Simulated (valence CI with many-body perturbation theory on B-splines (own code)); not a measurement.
## Rf LXXIV: electric-dipole lines

Computed by relativistic CI+MBPT: three valence electrons over a frozen Dirac-Fock core [Ar] 3d10, a basis of 11 s, 11 p, 10 d, 8 f, 5 g, 2 h functions for each j, with the one-electron correlation potential Σ1, the two-electron term Σ2, the three-electron term Σ3, Breit, model QED; selected CI, second order for the rest, scaled by the run's own slope (own B-spline code, finite nucleus).

The last digits are not significant, and no measured levels were compared; by estimate large intervals hold to a few tenths of a per cent, small ones and those within an open d or f shell to about a per cent.

Lines 1 to 50 of 579 in falling wavelength, among levels below 189.30 Ry, chosen from the strongest by gf and those to the six lowest levels. Wavelengths and rates use the calculated energies. Electric multipoles are in the length gauge with retardation, E1 and E2 with the static RPA response of the core. Weak lines are less certain than strong ones. Lines between different terms over intervals too small for the method are left out, as are lines whose strength nearly cancels. Where a level lies close to another of its J and parity, the split of strength between their lines is uncertain. The highest levels of a list are the least certain.

Levels are named by their leading jj configuration (3d3/2^4 stands for four electrons in 3d with j = 3/2), which in mixed levels can hold well under half, so a name can repeat and another be missing. Letters in brackets count levels of one name in rising energy.

| λ vac (nm) | Upper | Lower | A (s⁻¹) | S (a.u.) |
| --- | --- | --- | --- | --- |
| 7.636 | (4s 4p1/2 4p3/2) J=3/2 [a] | (4s^2 4p3/2) J=3/2 | 7.29e+09 | 6.41e-03 |
| 7.290 | (4p1/2 4d3/2 4f5/2) J=9/2 | (4s 4d3/2 4f5/2) J=7/2 [a] | 5.00e+10 | 9.55e-02 |
| 7.206 | (4p1/2 4p3/2 4d5/2) J=7/2 [b] | (4s 4p3/2 4d5/2) J=5/2 [b] | 3.63e+10 | 5.36e-02 |
| 7.190 | (4p1/2 4p3/2 4f7/2) J=11/2 | (4s 4p3/2 4f7/2) J=9/2 [b] | 4.72e+10 | 1.04e-01 |
| 7.108 | (4s 4p1/2 4f5/2) J=7/2 | (4s^2 4f5/2) J=5/2 | 5.49e+10 | 7.79e-02 |
| 7.095 | (4p1/2 4d5/2^2) J=9/2 | (4s 4d5/2^2) J=7/2 | 4.71e+10 | 8.31e-02 |
| 7.087 | (4p1/2 4p3/2 4f7/2) J=9/2 [b] | (4s 4p3/2 4f7/2) J=7/2 [c] | 3.91e+10 | 6.87e-02 |
| 7.056 | (4s 4p1/2 4d5/2) J=7/2 | (4s^2 4d5/2) J=5/2 | 5.03e+10 | 6.98e-02 |
| 7.007 | (4s 4p1/2 4p3/2) J=5/2 | (4s^2 4p3/2) J=3/2 | 4.44e+10 | 4.52e-02 |
| 6.990 | (4s 4p1/2 4f7/2) J=9/2 | (4s^2 4f7/2) J=7/2 | 6.75e+10 | 1.14e-01 |
| 6.839 | (4s 4p1/2 4f7/2) J=7/2 [b] | (4s^2 4f7/2) J=7/2 | 5.21e+10 | 6.58e-02 |
| 6.743 | (4s 4p1/2 4f7/2) J=5/2 | (4s^2 4f7/2) J=7/2 | 6.35e+10 | 5.77e-02 |
| 6.700 | (4p1/2 4p3/2 4d3/2) J=7/2 | (4s 4p3/2 4d3/2) J=7/2 | 4.19e+10 | 4.98e-02 |
| 6.697 | (4p1/2^2 4p3/2) J=3/2 | (4s 4p1/2 4p3/2) J=3/2 [b] | 4.76e+10 | 2.82e-02 |
| 6.658 | (4s 4p1/2^2) J=1/2 | (4s^2 4p1/2) J=1/2 | 1.04e+11 | 3.02e-02 |
| 6.604 | (4p1/2 4p3/2 4f5/2) J=9/2 | (4s 4d3/2 4d5/2) J=9/2 | 4.03e+10 | 5.73e-02 |
| 6.541 | (4p1/2^2 4f5/2) J=5/2 | (4s 4p1/2 4f5/2) J=3/2 | 6.26e+10 | 5.19e-02 |
| 6.536 | (4p1/2^2 4d5/2) J=5/2 | (4s 4p1/2 4d5/2) J=5/2 [b] | 6.39e+10 | 5.29e-02 |
| 6.513 | (4p1/2 4p3/2 4f7/2) J=7/2 [b] | (4s 4p3/2 4f7/2) J=5/2 [a] | 5.69e+10 | 6.21e-02 |
| 6.502 | (4p1/2^2 4f5/2) J=5/2 | (4s 4p1/2 4f5/2) J=5/2 [b] | 7.65e+10 | 6.23e-02 |
| 6.472 | (4p1/2^2 4f7/2) J=7/2 | (4s 4p1/2 4f7/2) J=5/2 | 9.01e+10 | 9.65e-02 |
| 6.438 | (4p1/2 4d5/2^2) J=7/2 | (4s 4d5/2^2) J=9/2 | 7.33e+10 | 7.72e-02 |
| 6.404 | (4p1/2 4p3/2 4f7/2) J=5/2 [b] | (4s 4p3/2 4f7/2) J=3/2 | 8.61e+10 | 6.70e-02 |
| 6.398 | (4p1/2 4d3/2 4f5/2) J=5/2 [b] | (4s 4d3/2 4f5/2) J=7/2 [b] | 8.33e+10 | 6.46e-02 |
| 6.390 | (4p1/2 4d5/2^2) J=9/2 | (4s 4d5/2^2) J=9/2 | 4.72e+10 | 6.08e-02 |
| 6.387 | (4p1/2^2 4f7/2) J=7/2 | (4s 4p1/2 4f7/2) J=7/2 [b] | 8.90e+10 | 9.16e-02 |
| 6.384 | (4p1/2 4p3/2 4d5/2) J=3/2 [a] | (4s 4p3/2 4d5/2) J=5/2 [a] | 9.25e+10 | 4.75e-02 |
| 6.354 | (4s 4p1/2 4p3/2) J=3/2 [b] | (4s^2 4p3/2) J=3/2 | 6.84e+10 | 3.46e-02 |
| 6.298 | (4p1/2 4p3/2 4f7/2) J=7/2 [a] | (4s 4p3/2 4f7/2) J=9/2 [a] | 8.59e+10 | 8.47e-02 |
| 6.294 | (4p1/2 4d3/2 4f5/2) J=7/2 [b] | (4s 4d3/2 4f5/2) J=9/2 | 8.30e+10 | 8.17e-02 |
| 6.261 | (4s 4p1/2 4p3/2) J=1/2 | (4s^2 4p3/2) J=3/2 | 7.58e+10 | 1.84e-02 |
| 6.260 | (4p1/2^2 4f7/2) J=7/2 | (4s 4p1/2 4f7/2) J=9/2 | 1.29e+11 | 1.25e-01 |
| 6.246 | (4p1/2^2 4f5/2) J=5/2 | (4s 4p1/2 4f5/2) J=7/2 | 1.35e+11 | 9.73e-02 |
| 6.242 | (4p1/2^2 4d3/2) J=3/2 | (4s 4p1/2 4d3/2) J=5/2 | 1.46e+11 | 7.01e-02 |
| 6.239 | (4p1/2 4p3/2 4f7/2) J=9/2 [b] | (4s 4p3/2 4f7/2) J=9/2 [a] | 5.27e+10 | 6.32e-02 |
| 6.228 | (4p1/2 4d3/2 4d5/2) J=7/2 [b] | (4s 4p3/2 4f5/2) J=9/2 | 8.70e+10 | 8.30e-02 |
| 6.228 | (4p1/2^2 4d5/2) J=5/2 | (4s 4p1/2 4d5/2) J=7/2 | 1.32e+11 | 9.43e-02 |
| 6.222 | (4p1/2 4p3/2 4f7/2) J=9/2 [a] | (4s 4p3/2 4f7/2) J=11/2 | 1.03e+11 | 1.23e-01 |
| 6.215 | (4p1/2 4p3/2 4f5/2) J=7/2 [b] | (4s 4d3/2 4d5/2) J=9/2 | 1.01e+11 | 9.57e-02 |
| 6.143 | (4p1/2 4p3/2 4d5/2) J=7/2 [a] | (4s 4p3/2 4d5/2) J=9/2 | 1.07e+11 | 9.77e-02 |
| 6.102 | (4p1/2 4p3/2 4f7/2) J=11/2 | (4s 4p3/2 4f7/2) J=11/2 | 6.65e+10 | 8.95e-02 |
| 6.102 | (4p1/2 4p3/2^2) J=3/2 | (4s 4p3/2^2) J=5/2 | 1.14e+11 | 5.10e-02 |
| 6.098 | (4p1/2^2 4p3/2) J=3/2 | (4s 4p1/2 4p3/2) J=5/2 | 1.53e+11 | 6.83e-02 |
| 6.054 | (4p1/2 4p3/2^2) J=5/2 | (4s 4p3/2^2) J=5/2 | 7.20e+10 | 4.73e-02 |
| 5.994 | (4p1/2 4p3/2 4d5/2) J=9/2 | (4s 4p3/2 4d5/2) J=9/2 | 6.86e+10 | 7.29e-02 |
| 5.986 | (4p1/2 4p3/2 4d3/2) J=5/2 [b] | (4s 4p3/2 4d3/2) J=7/2 | 1.17e+11 | 7.41e-02 |
| 5.691 | (4p1/2^2 4p3/2) J=3/2 | (4s 4p1/2 4p3/2) J=3/2 [a] | 4.00e+10 | 1.46e-02 |
| 5.413 | (4s 4p1/2 4d3/2) J=3/2 [a] | (4s 4p1/2 4p3/2) J=3/2 [b] | 4.84e+10 | 1.52e-02 |
| 5.099 | (4s 4p1/2 4d3/2) J=5/2 | (4s 4p1/2 4p3/2) J=3/2 [b] | 1.37e+10 | 5.36e-03 |
| 5.015 | (4s 4p1/2 4d3/2) J=3/2 [a] | (4s 4p1/2 4p3/2) J=5/2 | 1.67e+10 | 4.16e-03 |

The run behind this took 97 s on one thread of Arm Neoverse V2. The host was shared, so the time is rough.
